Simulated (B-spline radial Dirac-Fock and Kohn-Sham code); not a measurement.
**Binding energies of Pu**

System: atomic plutonium, [Rn] 5f8 (not the ground configuration); nuclear rms radius 5.8948 fm (A = 244).

Input of the calculation (task.json; shells as n, l, electrons):

```json
{"items": [{
  "Z": 94,
  "q": 0,
  "cfg": [[1, 0, 2], [2, 0, 2], [2, 1, 6], [3, 0, 2], [3, 1, 6], [3, 2, 10], [4, 0, 2], [4, 1, 6], [4, 2, 10], [4, 3, 14], [5, 0, 2], [5, 1, 6], [5, 2, 10], [5, 3, 8], [6, 0, 2], [6, 1, 6]],
  "A": 244,
  "rrms": 5.8948,
  "do": ["binding"]
}]}
```

Run with: `python xray_run.py task.json out`

These are calculated numbers from a radial finite-basis atomic code; the model is Dirac-Fock (average of configuration) total-energy differences with a finite nucleus, the Breit interaction including its frequency dependence, and self-energy and vacuum-polarisation corrections. Correlation and solid-state effects are left out. Energies are counted from the vacuum level. Subshells whose hole state is unreliable or did not converge are left out.

All terms are in eV, carry their sign (relaxation lowers the binding energy) and add up to the binding energy; ⟨r⟩ is the mean radius of the orbital in the initial state.

```csv
subshell,−ε (Koopmans),relaxation,Breit,self-energy,vacuum polarisation,binding energy,⟨r⟩ (bohr)
K,122683.5,-113.81,-517.45,-372.70,95.98,121775.6,0.013
L1,23289.9,-71.50,-64.98,-61.85,15.40,23107.0,0.055
L2,22449.4,-77.39,-107.52,-6.09,1.96,22260.3,0.044
L3,18183.5,-70.98,-56.49,-5.75,-0.44,18049.8,0.055
M1,6002.3,-44.39,-13.04,-14.57,3.62,5933.9,0.142
M2,5620.1,-46.04,-21.93,-1.84,0.51,5550.8,0.134
M3,4621.7,-42.43,-10.77,-1.57,-0.13,4566.8,0.152
M4,4022.3,-46.23,-9.61,0.86,-0.15,3967.1,0.131
M5,3823.5,-45.00,-6.38,0.36,-0.14,3772.4,0.137
N1,1590.7,-25.02,-3.10,-3.93,0.98,1559.6,0.309
N2,1416.0,-25.21,-5.28,-0.45,0.14,1385.2,0.307
N3,1149.6,-23.27,-2.26,-0.38,-0.04,1123.7,0.343
N4,871.3,-23.59,-1.71,0.23,-0.04,846.2,0.339
N5,822.3,-23.01,-0.93,0.11,-0.04,798.4,0.349
N6,455.4,-23.98,-0.15,0.20,-0.03,431.4,0.337
N7,442.4,-23.55,0.20,0.15,-0.03,419.2,0.343
O1,366.3,-14.49,-0.77,-1.00,0.25,350.3,0.644
O2,295.2,-14.15,-1.22,-0.11,0.03,279.8,0.669
O3,230.8,-12.75,-0.49,-0.09,-0.01,217.4,0.745
O4,123.9,-11.81,-0.29,0.04,-0.01,111.8,0.833
O5,113.4,-10.86,-0.13,0.02,-0.01,102.4,0.861
P1,55.46,-6.14,-0.20,-0.21,0.05,48.96,1.461
P2,33.31,-5.35,-0.24,-0.03,0.01,27.70,1.628
P3,22.64,-4.14,-0.11,-0.02,0.00,18.37,1.899
```

For the deepest level, K (1s), the Breit terms make up -0.425 % of the binding energy, QED -0.227 % and orbital relaxation -0.093 %.

Spin-orbit splittings: 2p 4210.5 eV, 3p 984.0 eV, 3d 194.8 eV, 4p 261.6 eV, 4d 47.79 eV, 4f 12.26 eV, 5p 62.33 eV, 5d 9.38 eV.
